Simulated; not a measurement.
Consider the ligand exchange at the Si–N bond: `BN(C)[SiH3]` + `OP[SiH3]` → `OP([SiH3])[SiH3]` + `BNC`.

Gas-phase electronic energies from the program, PBE0-D4/def2-TZVP geometries. CCSD(T)/CBS adds triple-zeta CCSD(T) − MP2 to the extrapolated MP2 energy (def2 sets, frozen cores). DFT in def2-TZVPP. B3LYP here is the variant with VWN-RPA as its local correlation; programs differ in this. One conformer a species, not always the lowest.

Is it downhill or uphill in electronic energy at CCSD(T)/CBS, and by how much? (An estimate is asked.)

The calculation gave: Uphill: ΔE = +17.0 kJ/mol.

What do these levels give: r2SCAN-D4, B3LYP-D4, ωB97X-V, PBE, r2SCAN, PBE0, B3LYP, MP2/def2-TZVPP, CCSD/def2-TZVPP, SCS-MP2/def2-QZVPP, HF/CBS(def2), MP2/CBS(def2)? (Estimate.)

The calculation gave: r2SCAN-D4 7.6, B3LYP-D4 12.5, ωB97X-V 14.9, PBE -2.1, r2SCAN 7.8, PBE0 3.7, B3LYP 14.1, MP2/def2-TZVPP 22.2, CCSD/def2-TZVPP 21.8, SCS-MP2/def2-QZVPP 24.7, HF/CBS(def2) 32.5, MP2/CBS(def2) 19.8 kJ/mol.

Largest T1 diagnostic among the species: 0.014.

From PBE to PBE0 (25 % exact exchange), in def2-TZVPP and without D4, ΔE moves by +5.8 kJ/mol. In def2-TZVPP, CCSD(T) changes the Hartree–Fock value by −11.5 kJ/mol (the triples alone add −2.4 kJ/mol) and MP2 changes it by −8.7 kJ/mol.

Wall-clock times of runs on species here (8 to 12 atoms): PBE0-D4/def2-TZVPP single point (4 runs), 0.85 to 4.9 s each; PBE0-D4/def2-TZVP vibrational analysis (3 runs), 28 s to 3.8 min each. They ran on 2 to 4 threads of Arm Neoverse V2 or Intel Xeon at 2.6 GHz (where recorded). Some hosts were shared, so the times are rough. The program was a development build.
